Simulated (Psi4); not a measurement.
Here is a job for Psi4.
```
memory 2 GB

molecule mol {
-1 1
  S     0.948766   -0.464055   -0.020366
  S    -0.842986    0.498437    0.018662
  H    -1.692474   -0.550123    0.027260
}

set basis 6-31g
set reference uhf

energy('mp2')
print_variables()
```

Problem. What does this run give for the total energy, nuclear repulsion energy, number of basis functions?

Solution. 
| Item | Value |
|---|---|
| total energy | -21650.9559 eV |
| nuclear repulsion energy | 76.0707 Eh |
| number of basis functions | 28 |

The 6-31G basis has no diffuse functions, which anions such as HS2⁻ need for accurate energies.
